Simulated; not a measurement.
Input:

Input:
```yaml
crystal:
  periodic: [false, false, false]
  atoms:
    - {symbol: In, position_ang: [-0.00000000, -0.00000000, -0.03725241]}
    - {symbol: H, position_ang: [0.00000000, 0.00000000, 1.82536805]}
basis:
  gaussian:
    orbitals: def2-TZVP
hamiltonian:
  xc: {name: PBE}
relax: {f_tol: 0.003, max_steps: 100}
```

Which total energy does the run end on?

-190.71457 Eh (PBE/def2-TZVP). The basis has 56 functions.
